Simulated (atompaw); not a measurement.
# Pseudopotential generation for terbium (Tb): PAW (atompaw), PBEsol, scalar-relativistic.

| Quantity | Value |
| --- | --- |
| Element | terbium (Tb) |
| Generator | atompaw 4.2.0.5 |
| Type | PAW |
| Functional | PBEsol |
| Relativity | scalar-relativistic |
| Frozen core | [Kr] 4d10 4f8 |
| Valence charge | 11 |
| Reference configuration | 5s2 5p6 5d1 6s0.5 6p0 (charge +1.5) |
| Partial waves | 5s (bound): rc 1.95 bohr; 6s (bound): rc 2.00 bohr; 5p (bound): rc 2.05 bohr; 6p (bound, empty): rc 3.00 bohr; 5d (bound): rc 3.00 bohr; 5d channel at -0.55 Ry: rc 3.00 bohr |
| Local potential | bessel scheme, radius 2.35 bohr |
| Core correction | smooth core density matched at 1.65 bohr |
| Augmentation charge | sinc compensation charge, radius 2.80 bohr; PAW radius 3.00 bohr; waves and projectors: custom polynom2 7 10 vanderbiltortho |

(1) Estimate the cutoffs (Ry, on a coarse ladder) from which the occupation-weighted sum of valence levels, in a spherical-Bessel basis at the reference potential, stays within 10 and 1 mRy of its value at 400 Ry.

(2) Does the potential have ghost states?

(3) Is the overlap operator S = 1 + Σ q|β⟩⟨β| positive definite (Bessel basis up to 400 Ry)?

Results:

(1) 18 Ry and 25 Ry.

(2) No extra level below or beside the all-electron valence levels (s, p, d, f tested).

(3) Yes: its lowest eigenvalue is 0.31 (s channel).

Cost: the atompaw run behind this needed 13 s of wall time on one thread (processor not recorded).
